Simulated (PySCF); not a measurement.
**Peak assignment**

Structure with atom numbers: `[O:1]=[C:2]([Si@H:3]([SiH3:4])[SiH2:5][SiH3:6])[C:7]([F:8])([F:9])[F:10]`. Each H is labelled by its parent atom. Ha(Si5) is pro-R; Hb(Si5) is pro-S.

PySCF 2.14 calculation with PBE0/pcSseg-1 with gauge-including orbitals and coordinates at the GFN2-xTB level; a single conformation, relativity neglected, averaged over atoms made equivalent by symmetry, fast rotation or ring inversion, gas phase.

δ = σ(ref) − σ, references computed at the same level: ¹³C (186.93 ppm) and ¹H (31.72 ppm) against TMS.

Q: Assign these signals to the numbered atoms. ¹³C{¹H} NMR (computed): δ 244.4 (C), 124.8 (C).

A: 
| δ (ppm) | atoms | environment | reason |
| --- | --- | --- | --- |
| 244.4 | C2 | carbonyl carbon | – |
| 124.8 | C7 | CF3 carbon | 3 electronegative neighbours deshield it |

Q: Assign these signals to the numbered atoms. ¹H NMR (400 MHz, computed): δ 4.74 (m, 1H), 3.84 (m, 3H), 3.71 (d, 3H), 3.62 (m, 1H), 3.51 (m, 1H).

A: 
4.74 → H(Si3), hydrogen on a silicon bonded to C, 2 Si
3.84 → H(Si6), hydrogen on a silicon bonded to Si
3.71 → H(Si4), hydrogen on a silicon bonded to Si
3.62 → Hb(Si5), hydrogen on a silicon bonded to 2 Si
3.51 → Ha(Si5), hydrogen on a silicon bonded to 2 Si

H(Si4) and Hb(Si5); Hb(Si5) and Ha(Si5) lie closer than the usual error of such a calculation, so a measured spectrum could show them in the other order.

Splittings by ¹⁹F in the carbon and heteronuclear signals aren't shown, as no couplings were computed. Shifts are as computed. Against solution values, carbons near 30 ppm lie about +3 ppm off and those near 130 ppm about +5 ppm. Of 1211 compounds with measured shifts, 218 miss one by over three times the rms of a fit or turn the order of signals round; such compounds aren't used in these exercises. Multiplicities follow the n + 1 count of equivalent neighbours, as no J values were calculated; m marks all less simple cases, F and P coupling included.

The PBE0/pcSseg-1 NMR shielding run behind this (19 atoms in its input) took 1.9 min (wall time) on one thread of Arm Neoverse N1, with a peak memory of 1.1 GiB. The host was shared, so the time is rough.
